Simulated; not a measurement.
The numbers below are computed, except where a source is named.
He I, 2 electrons, occupied as [He].

Code: a radial shooting solver on a logarithmic mesh with Libxc functionals. Model: non-relativistic Kohn-Sham, XLYP, spin-polarised, spherical densities, point nucleus.

Energy parts (hartree):
total: -2.91399
kinetic: 2.88086
electron-nucleus: -6.75560
Hartree: 2.03064
exchange-correlation: -1.06989

Orbitals (lengths in bohr, moments of r in powers of bohr; <r^-3> diverges for s and p1/2):
orbital  occ.  eigenvalue (hartree)  <r^2>  <1/r>  <r^-3>
1s          2              -0.58793  1.258  1.689       -

The highest occupied level is 1s at -15.998 eV. The density falls to 0.001 e/bohr^3 at r = 2.56 bohr. Virial ratio -V/T = 2.01150. The electron density at the nucleus is 3.76 e/bohr^3. Summed over all electrons, <r^2> = 2.515 bohr^2, which gives a Langevin (diamagnetic) susceptibility term of -1.99 x 10^-6 cm^3/mol.

The run behind this took 0.08 s on one thread (processor not recorded).
